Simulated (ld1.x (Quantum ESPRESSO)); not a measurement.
# Building the PAW potential for technetium (Tc) (LDA (PZ), scalar-relativistic).

Input for ld1.x (Quantum ESPRESSO) 7.5:

```
&input
   title='Tc', zed=43., rel=1, dft='PZ', iswitch=3,
   config='[Kr] 4d5 5s1.5 5p0',
   nld=3, rlderiv=2.40, eminld=-8.0, emaxld=5.0, deld=0.04
 /
 &inputp
   pseudotype=3, lpaw=.true., tm=.true., lloc=-1, rcloc=1.35,
   nlcc=.true., new_core_ps=.true., rcore=0.75,
   which_augfun='PSQ', rmatch_augfun_nc=.true.,
   file_pseudopw='Tc.UPF', file_wfcaegen='ae.wfc', file_wfcncgen='nc.wfc', file_beta='beta', file_chi='chi', file_wfcusgen='us.wfc'
 /
6
4S  1  0   2.00   0.00  1.60  2.20  0.0
5S  2  0   1.50   0.00  1.60  2.20  0.0
4P  2  1   6.00   0.00  1.55  1.75  0.0
5P  3  1   0.00   0.00  1.55  1.75  0.0
4D  3  2   5.00   0.00  1.25  1.60  0.0
4D  3  2   0.00   2.60  1.25  1.60  0.0
 &test
   configts(1)='4s2 4p6 4d5 5s1.5 5p0'
 /
```

Command:

```bash
ld1.x < Tc.in > Tc.out
```

The program printed (shortened: banner, matrices, multipoles, cross overlaps and the repeated all-electron block are left out):

```
Program LD1 v.7.5
     --------------------------- All-electron run ----------------------------

     Tc
     scalar relativistic calculation

     atomic number is 43.00
     dft =PZ   lsd =0 sic =0 latt =0  beta=0.20 tr2=1.0E-14
     Exchange-correlation= PZ
                           (   1   1   0   0   0   0   0)
     mesh =1231 r(mesh) = 100.86670 a.u. xmin = -7.00 dx = 0.01250
     1 Ry =  13.60569312 eV, c = 137.03599908

     n l     nl                  e(Ry)          e(Ha)          e(eV)
     1 0     1S 1( 2.00)     -1532.0149      -766.0074    -20844.1242
     2 0     2S 1( 2.00)      -218.8594      -109.4297     -2977.7342
     2 1     2P 1( 6.00)      -196.0485       -98.0243     -2667.3758
     3 0     3S 1( 2.00)       -38.3018       -19.1509      -521.1231
     3 1     3P 1( 6.00)       -30.8143       -15.4071      -419.2496
     4 0     4S 1( 2.00)        -5.6635        -2.8317       -77.0554
     4 1     4P 1( 6.00)        -3.6066        -1.8033       -49.0701
     3 2     3D 1(10.00)       -18.6567        -9.3284      -253.8379
     4 2     4D 1( 5.00)        -0.7660        -0.3830       -10.4223
     5 0     5S 1( 1.50)        -0.6175        -0.3087        -8.4012
     5 1     5P 1( 0.00)        -0.3079        -0.1539        -4.1891

     final scf error:  8.8E-15 reached in  29 iterations

     Etot =   -8562.264244 Ry,   -4281.132122 Ha, -116495.539741 eV

     Ekin =    8838.736717 Ry,    4419.368359 Ha,  120257.139369 eV
     Encl =  -20632.586786 Ry,  -10316.293393 Ha, -280720.644142 eV
     Eh   =    3479.042509 Ry,    1739.521255 Ha,   47334.784745 eV
     Exc  =    -247.456685 Ry,    -123.728342 Ha,   -3366.819714 eV

     normalization and overlap integrals

     s(1S/1S) =  1.000000  <r> =   0.0343  <r2> =    0.0016  r(max) =   0.0224
     s(2S/2S) =  1.000000  <r> =   0.1498  <r2> =    0.0264  r(max) =   0.1257
     s(2P/2P) =  1.000000  <r> =   0.1304  <r2> =    0.0208  r(max) =   0.1004
     s(3S/3S) =  1.000000  <r> =   0.4162  <r2> =    0.1984  r(max) =   0.3730
     s(3P/3P) =  1.000000  <r> =   0.4169  <r2> =    0.2023  r(max) =   0.3638
     s(4S/4S) =  1.000000  <r> =   1.0565  <r2> =    1.2661  r(max) =   0.9525
     s(4P/4P) =  1.000000  <r> =   1.1717  <r2> =    1.5753  r(max) =   1.0266
     s(3D/3D) =  1.000000  <r> =   0.3993  <r2> =    0.1914  r(max) =   0.3092
     s(4D/4D) =  1.000000  <r> =   1.7015  <r2> =    3.5362  r(max) =   1.2697
     s(5S/5S) =  1.000000  <r> =   3.1258  <r2> =   11.1147  r(max) =   2.6546
     s(5P/5P) =  1.000000  <r> =   4.0848  <r2> =   19.1597  r(max) =   3.4086

     ------------------------ End of All-electron run ------------------------

     --------------------- Generating PAW atomic setup --------------------

      Generating local potential from pseudized AE potential:
      Matching radius rcloc =   1.3500

      Local pseudo, rcloc= 1.335 Estimated cut-off energy=    13.88 Ry

      Computing core charge for nlcc:

       r > 0.75 : true rho core
      Core charge pseudized with two Bessel functions
      Integrated core pseudo-charge :  13.25
      Wfc-us  4S rcutus= 2.201  Estimated cut-off energy=    12.06 Ry
      Wfc-us  5S rcutus= 2.201  Estimated cut-off energy=    24.69 Ry
      Wfc-us  4P rcutus= 1.757  Estimated cut-off energy=    27.31 Ry
      Wfc-us  5P rcutus= 1.757  Estimated cut-off energy=    49.77 Ry
      Wfc-us  4D rcutus= 1.590  Estimated cut-off energy=    44.87 Ry
      Wfc-us  4D rcutus= 1.590  Estimated cut-off energy=    64.95 Ry

     Required augmentation: PSQ   radius:    2.200000

     Q pseudized with Bessel functions
     Expected ecutrho=     250.3519 due to l1=  2   l2=  2

     Estimated PAW energy = -386.443775 Ryd

     ------------------- End of pseudopotential generation -------------------

     Computing logarithmic derivative in   2.38708
     Computing logarithmic derivative in   2.38708
     Computing the partial wave expansion
     R is outside the sphere for l=    0 j= 0.00
     R is outside the sphere for l=    0 j= 0.00
     R is outside the sphere for l=    1 j= 0.00
     R is outside the sphere for l=    1 j= 0.00
     R is outside the sphere for l=    2 j= 0.00
     R is outside the sphere for l=    2 j= 0.00

     ---------------------- Testing the pseudopotential ----------------------

     Tc
     scalar relativistic calculation

     atomic number is 43.00   valence charge is 15.00
     dft = SLA  PZ   NOGX NOGC   lsd =0 sic =0 latt =0  beta=0.20 tr2=1.0E-14
     mesh =1231 r(mesh) = 100.86670 xmin = -7.00 dx = 0.01250

     n l     nl             e AE (Ry)        e PS (Ry)    De AE-PS (Ry)
     1 0     4S   1( 2.00)       -5.66346       -5.66343       -0.00003
     2 1     4P   1( 6.00)       -3.60659       -3.60656       -0.00003
     3 2     4D   1( 5.00)       -0.76603       -0.76601       -0.00002
     2 0     5S   1( 1.50)       -0.61748       -0.61747       -0.00000
     3 1     5P   1( 0.00)       -0.30789       -0.30789       -0.00001

     eps = 1.7E-15  iter =  6

     Etot =   -8562.264244 Ry,   -4281.132122 Ha, -116495.539741 eV
     Etotps =  -386.443788 Ry,    -193.221894 Ha,   -5257.835593 eV

     Ekin =     226.610192 Ry,     113.305096 Ha,    3083.188736 eV
     Encl =    -494.493349 Ry,    -247.246674 Ha,   -6727.924752 eV
     Ehrt =     128.896070 Ry,      64.448035 Ha,    1753.720377 eV
     Ecxc =    -247.456702 Ry,    -123.728351 Ha,   -3366.819954 eV
     (Ecc =     -46.726111 Ry,     -23.363056 Ha,    -635.741131 eV)

     ---------------------- End of pseudopotential test ----------------------
```

The ghost test of this file was not conclusive. Its overlap operator is not positive definite in a basis up to 400 Ry (lowest eigenvalue s -0.03, p -0.02, d -0.35), so the file is unfit for use: the generalised eigenproblem breaks down once the basis is large enough, and its test numbers describe a broken file.

Generation and configuration tests took about 1.6 s on one core of a shared server CPU.
